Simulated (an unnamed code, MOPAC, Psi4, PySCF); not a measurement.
Dimer: H2O (SMILES O) (first 3 atoms) with C3H6O (SMILES CC(C)=O); geometry from B3LYP-D3(BJ)/def2-TZVP, rigid monomers moved along the line of their centres of mass till H2···O7 is 2.17 Å.
(charge 0, multiplicity 1):
```xyz
13

O     -0.71713     0.58541     0.45083
H     -0.62532    -0.06652     1.16800
H     -0.58809     0.09518    -0.36622
C      0.39093     1.21499     3.81164
C      0.23006    -0.27431     3.98000
C      0.58758    -0.85131     5.32683
O     -0.17374    -0.98736     3.08275
H      1.33590     1.55206     4.24228
H      0.32328     1.49831     2.76384
H     -0.40707     1.71585     4.36815
H      0.28388    -1.89370     5.38498
H      1.66908    -0.77967     5.47254
H      0.12158    -0.27502     6.12902
```

Counterpoise-corrected where a basis set is named; no monomer relaxation. Rows marked so take none.

Correlated levels freeze the cores. Rows in 6-311+G**, 6-31G* carry no dispersion term and start afresh at each structure (6-31G* with six Cartesian d functions). MP2/6-31G* freezes PySCF's default core. The state that PM3 reach isn't checked.

Codes used: the unnamed code with Gaussian orbitals; MOPAC for PM3 (differences of heats of formation); Psi4 for SAPT; PySCF for 6-311+G** rows, 6-31G* rows, the dispersion terms. Each number belongs to the level named beside it.

```csv
level,interaction energy (meV)
PM3,-87.6
B3LYP/6-31G* (no counterpoise),-329.2
B3LYP/6-311+G** (no counterpoise),-252.7
B3LYP-D3(BJ)/def2-TZVPPD,-275.6
PBE0-D4/def2-TZVPPD,-275.0
M06-2X/6-31G* (no counterpoise),-345.3
MP2/6-31G*,-221.5
CCSD(T)/aug-cc-pVDZ,[?]
SAPT0/jun-cc-pV(D+d)Z,-280.8
```

Task: What belongs in the gaps?

Result: 
- CCSD(T)/aug-cc-pVDZ, interaction energy (meV): -244.0
